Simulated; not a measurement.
Values are calculated unless marked as measured or tabulated.
All-electron atom: Cf III in [Hg] 5f11 6p5 (not the ground configuration).

Code: a radial shooting solver on a logarithmic mesh with Libxc functionals. Model: Dirac Kohn-Sham, BLYP, spin-unpolarised, spherical densities, point nucleus; open shells fill j = l - 1/2 first.

Energy parts (Ry):
part                        energy
total                  -66218.6480
kinetic                 84596.0151
electron-nucleus      -174110.4340
Hartree                 24377.9684
exchange-correlation    -1082.1976

Orbitals (lengths in bohr, moments of r in powers of bohr; <r^-3> diverges for s and p1/2):
| orbital | occ. | eigenvalue (Ry) | <r> | <r^-3> | <r^2> |
|---|---|---|---|---|---|
| 1s1/2 | 2 | -9957.348 | 0.01237 | - | 0.0002170 |
| 2s1/2 | 2 | -1906.214 | 0.05106 | - | 0.003165 |
| 2p1/2 | 2 | -1840.855 | 0.04098 | - | 0.002150 |
| 2p3/2 | 4 | -1453.171 | 0.05208 | 44570 | 0.003309 |
| 3s1/2 | 2 | -491.2100 | 0.1334 | - | 0.02055 |
| 3p1/2 | 2 | -461.6777 | 0.1249 | - | 0.01835 |
| 3p3/2 | 4 | -370.8561 | 0.1448 | 11370 | 0.02440 |
| 3d3/2 | 4 | -325.6467 | 0.1244 | 2037 | 0.01815 |
| 3d5/2 | 6 | -307.9590 | 0.1301 | 1506 | 0.01974 |
| 4s1/2 | 2 | -130.1831 | 0.2884 | - | 0.09406 |
| 4p1/2 | 2 | -116.6683 | 0.2858 | - | 0.09314 |
| 4p3/2 | 4 | -92.24308 | 0.3240 | 3107 | 0.1193 |
| 4d3/2 | 4 | -71.22647 | 0.3183 | 529.7 | 0.1167 |
| 4d5/2 | 6 | -66.85121 | 0.3293 | 380.3 | 0.1247 |
| 4f5/2 | 6 | -39.15618 | 0.3132 | 97.56 | 0.1142 |
| 4f7/2 | 8 | -37.95732 | 0.3185 | 90.50 | 0.1180 |
| 5s1/2 | 2 | -30.26808 | 0.5895 | - | 0.3888 |
| 5p1/2 | 2 | -24.78699 | 0.6090 | - | 0.4168 |
| 5p3/2 | 4 | -18.58290 | 0.6903 | 783.9 | 0.5352 |
| 5d3/2 | 4 | -10.65693 | 0.7598 | 113.3 | 0.6562 |
| 5d5/2 | 6 | -9.74044 | 0.7881 | 79.77 | 0.7061 |
| 6s1/2 | 2 | -5.07985 | 1.311 | - | 1.924 |
| 6p1/2 | 2 | -3.49115 | 1.468 | - | 2.430 |
| 6p3/2 | 3 | -2.55742 | 1.742 | 109.1 | 3.425 |
| 5f5/2 | 6 | -1.27975 | 1.198 | 9.891 | 1.797 |
| 5f7/2 | 5 | -1.16555 | 1.249 | 8.764 | 1.969 |

The highest occupied level is 5f7/2 at -15.858 eV. Summed over all electrons, <r^2> = 54.31 bohr^2, which gives a Langevin (diamagnetic) susceptibility term of -43 x 10^-6 cm^3/mol.

Timing: the calculation behind this took 0.22 s on one thread (processor not recorded).
